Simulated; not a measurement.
Which is lower?

Two relaxed structures of CH₃BClF, singlet (PBE0-D4/def2-TZVP; forces vanish, vibrations not checked).

A:

F1  (0.397, 0.723, -1.615)
C2  (-0.045, 0.621, -0.307)
B3  (0.102, -0.815, 0.283)
Cl4  (-0.420, -1.079, 1.925)
H5  (-1.096, 0.941, -0.269)
H6  (0.513, 1.343, 0.307)
H7  (0.549, -1.735, -0.324)
(Å)

B:

F1  (-0.710, 1.021, 1.390)
C2  (0.236, 0.055, -0.709)
B3  (-0.250, -0.047, 0.762)
Cl4  (-0.235, -1.544, 1.683)
H5  (-0.589, 0.401, -1.341)
H6  (1.016, 0.819, -0.787)
H7  (0.616, -0.883, -1.110)
(Å)

Program: an electronic-structure code. Basis: def2-TZVPP. Cores are frozen in the correlated methods. B3LYP uses VWN-RPA correlation.

Problem. Which structure is lower at CCSD(T), and by how much? (To be estimated.)

Solution. By the calculation: B, by 60.70 kcal/mol (electronic energy, against the other). By their contacts, A is CH₃BClF ([F][CH2][BH][Cl]) and B is CH₃BClF ([CH3][B]([F])[Cl]).

All methods give the same order:

```csv
method,E(B) − E(A) (kcal/mol)
PBE-D4,-58.93
r2SCAN-D4,-61.26
PBE0-D4,-59.84
B3LYP-D4,-59.36
wB97M-V,-60.28
HF,-59.26
MP2,-62.76
CCSD,-60.55
CCSD(T),-60.70
```

No T1 diagnostic of these runs exceeds 0.012.

Labels in which every atom is bracketed show which atoms are joined, not bond orders.

For scale, one of the runs: CCSD(T)/def2-TZVPP, 177 basis functions, launched by `dft run in.yaml --threads 2 --pin off --events-out ev --progress --plain --max-ram 4352MiB`. Time: 49 s of wall clock on 2 CPU threads of an Arm Neoverse V2; the host was shared. Peak host memory: 1.7 GiB.
